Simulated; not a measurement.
Isoelectronic series with 35 electrons, all held in the configuration [Ar] 3d10 4s2 4p5, which need not be the ground one along the series. Method: scalar-relativistic Kohn-Sham, BLYP, spin-polarised, spherical densities, point nucleus; open shells are filled with parallel spins first (spin-orbit coupling, left out, can overturn this in heavy ions); computed with a radial shooting solver on a logarithmic mesh with Libxc functionals. Total energies (hartree) and mean radii <r> (bohr) (* marks an orbital that is empty in some or all of the ions):

ion    E (hartree)  4d up*  4p down   4p up
Tm34+  -12920.6511  0.4584   0.4586  0.4586
Ir42+  -16684.5772  0.3871   0.3902  0.3902
At50+  -21042.0793  0.3349   0.3388  0.3388
Np58+  -26060.8896  0.2949   0.2986  0.2986
Md66+  -31838.1866  0.2633   0.2662  0.2663
Mt74+  -38523.4861  0.2375   0.2395  0.2396
Ts82+  -46373.9894  0.2162   0.2171  0.2171

Cost: 7 timed runs behind this took 0.15 to 0.17 s of wall time each (median 0.15 s), on one thread (processor not recorded).
